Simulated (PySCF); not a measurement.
## Electric field gradients and quadrupole coupling constants

C₄H₁₂GeO.
SMILES with atom numbers: `[CH3:1][O:2][GeH2:3][CH:4]([CH3:5])[CH3:6]` (hydrogens: H7, H8, H9 on C1; H10, H11 on Ge3; H12 on C4; H13, H14, H15 on C5; H16, H17, H18 on C6)

Geometry (PBE0-D3(BJ)/def2-SVP, Å), atoms numbered from 1 in this order:
```
atom  x, y, z in Å
C1     2.8826    0.0664   -0.2144
O2     1.4904    0.0090   -0.2816
Ge3    0.4881    0.0759    1.1986
C4    -1.3363   -0.0290    0.5049
C5    -1.6431    1.1962   -0.3514
C6    -1.5251   -1.3329   -0.2655
H7     3.3186   -0.7812    0.3509
H8     3.2891    0.0251   -1.2383
H9     3.2510    1.0021    0.2516
H10    0.7923    1.4060    1.9305
H11    0.8695   -1.1219    2.1028
H12   -2.0002   -0.0310    1.3884
H13   -0.9602    1.2500   -1.2141
H14   -2.6736    1.1546   -0.7425
H15   -1.5395    2.1350    0.2148
H16   -1.3464   -2.2171    0.3664
H17   -0.8295   -1.3869   -1.1176
H18   -2.5513   -1.4097   -0.6629
```

Field gradients from the PBE0/pcSseg-1 density (PySCF, non-relativistic), principal values in atomic units, ordered |Vxx| ≤ |Vyy| ≤ |Vzz|:

```tsv
atom	Vxx	Vyy	Vzz
O2	-0.2679	-1.5060	1.7739
Ge3	-0.5316	-0.9046	1.4362
```

Find the asymmetry η = (Vxx − Vyy)/Vzz and the couplings χ = eQV/h (234.96 MHz × Q in barn × V in au), with Q(17O) = −0.0256 b, Q(73Ge) = −0.196 b.

```tsv
atom	environment	nucleus	η	χzz (MHz)	χxx (MHz)	χyy (MHz)
O2	oxygen bonded to C and Ge	17O	0.70	-10.67	1.61	9.06
Ge3	germanium bonded to C, O and 2 H	73Ge	0.26	-66.14	24.48	41.66
```

What is Vzz at Ge3 in SI units (1 au = 9.71736 × 10²¹ V/m²)?

1.4362 au = 13.956 × 10²¹ V/m².

Were the hydrogens deuterons (Q(2H) = 0.00286 b), χzz would run from 86 kHz (H11 and H10) to 196 kHz (H15 and H16).

Geometry: PBE0-D3(BJ)/def2-SVP, one conformer, isolated molecule. The calculation is non-relativistic, for germanium too. The small basis limits the accuracy of the gradients.

The PBE0/pcSseg-1 NMR shielding run behind this (18 atoms in its input) took 53 s (wall time) on one thread of Arm Neoverse N1, with a peak memory of 1 GiB. The host was shared, so the time is rough.
